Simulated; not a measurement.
All-electron atom: As V in [Ar] 3d9 4s1 4p1 (not the ground configuration).

Method: Dirac Kohn-Sham, BP86, spin-unpolarised, spherical densities, finite nucleus; open shells fill j = l - 1/2 first; Fermi nuclear charge, rms radius 4.0968 fm; computed with a radial shooting solver on a logarithmic mesh with Libxc functionals.

Energy parts (eV):
| part | energy |
|---|---|
| total | -61383.746 |
| kinetic | 62776.339 |
| electron-nucleus | -146350.363 |
| Hartree | 24429.866 |
| exchange-correlation | -2239.587 |

Orbitals (lengths in bohr, moments of r in powers of bohr; r(90%) holds 90 % of the orbital's charge):
orbital	occ.	eigenvalue (eV)	<r>	r(90%)
1s1/2	2	-11785.07	0.04549	0.0813
2s1/2	2	-1553.170	0.2025	0.314
2p1/2	2	-1394.731	0.1746	0.286
2p3/2	4	-1358.150	0.1783	0.291
3s1/2	2	-253.5243	0.5928	0.883
3p1/2	2	-200.1367	0.6017	0.920
3p3/2	4	-194.9732	0.6117	0.935
3d3/2	4	-103.4484	0.6409	1.06
3d5/2	5	-102.6633	0.6448	1.06
4s1/2	1	-61.2543	1.619	2.35
4p1/2	1	-48.5462	1.801	2.63
4p3/2	0	-47.9193	1.822	2.66

The highest occupied level is 4p1/2 at -48.546 eV. Summed over all electrons, <r^2> = 14.98 bohr^2, which gives a Langevin (diamagnetic) susceptibility term of -11.9 x 10^-6 cm^3/mol. The electron density at the nucleus is 3.558e+04 e/bohr^3.

Cost: the run behind this needed 0.11 s of wall time on one thread (processor not recorded).
